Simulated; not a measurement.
Gas-phase electronic energies from the program, PBE0-D4/def2-TZVP geometries. CBS: MP2 limit from def2 TZ/QZ plus the TZ coupled-cluster correction, frozen cores. Functionals use def2-TZVPP. Scalar relativity is left out up to krypton. Each species was taken in one conformer, which may not be the lowest.

Consider the redistribution: `[F][Zn][CH2]BCl` + `BCCl` → `[F][Zn][CH2]Cl` + `BCBCl`.

`[F][Zn][CH2]BCl`:

Cartesian coordinates in Å:
```
F 0.164 3.094 -1.048
Zn -0.032 1.556 -0.237
C -0.274 -0.113 0.721
B 0.067 -1.136 -0.348
Cl 1.724 -1.698 -0.573
H 0.410 -0.042 1.570
H -1.320 -0.095 1.034
H -0.738 -1.565 -1.121
```

`BCCl`:

Z-matrix (Å, degrees):
```
C
Cl 1 1.783
B 1 1.549 2 116.9
H 1 1.096 2 107.6 3 -123.7
H 1 1.096 2 107.6 3 123.6
H 3 1.192 1 122.9 2 0.1
H 3 1.198 1 116.7 2 -180.0
```

`[F][Zn][CH2]Cl`:

```xyz
6

F     1.603   -0.066    2.507
Zn    0.733   -0.016    0.992
C    -0.249    0.036   -0.664
Cl   -1.993   -0.175   -0.310
H     0.042   -0.765   -1.343
H    -0.137    0.986   -1.182
```

`BCBCl`:

Z-matrix (Å, degrees):
```
C
B 1 1.549
B 1 1.554 2 108.2
H 1 1.089 2 114.0 3 128.9
H 1 1.104 2 103.3 3 -109.9
Cl 2 1.749 1 121.1 3 -111.6
H 2 1.193 1 122.5 3 66.9
H 3 1.197 1 119.8 2 -60.2
H 3 1.196 1 121.2 2 118.9
```

```json
{"level": "ωB97X-V", "ΔE (kcal/mol)": "6.4"}
{"level": "CCSD/CBS(def2)", "ΔE (kcal/mol)": "6.6"}
```

Q: What does CCSD(T)/CBS give? (An estimate is asked.)

A: The calculation gave: +6.6 kcal/mol. The listed levels differ from it by -0.2, 0.0 kcal/mol.

Largest T1 diagnostic among the species: 0.015.

From PBE to PBE0 (25 % exact exchange), in def2-TZVPP and without D4, ΔE moves by +0.7 kcal/mol.

Wall-clock times of runs on species here (6 to 9 atoms): PBE0-D4/def2-TZVPP single point (4 runs), 1.8 to 4 s each on 2 to 4 threads; wB97X-V/def2-TZVPP single point (4 runs), 5.5 to 9.5 s each on 2 to 4 threads; CCSD(T)/def2-TZVPP single point (2 runs), 17 to 69 s each on 2 threads; PBE0-D4/def2-TZVP vibrational analysis (3 runs), 53 s to 2 min each on 2 to 4 threads. The processor was Arm Neoverse V1. The hosts were shared, so the times are rough. The program was a development build.
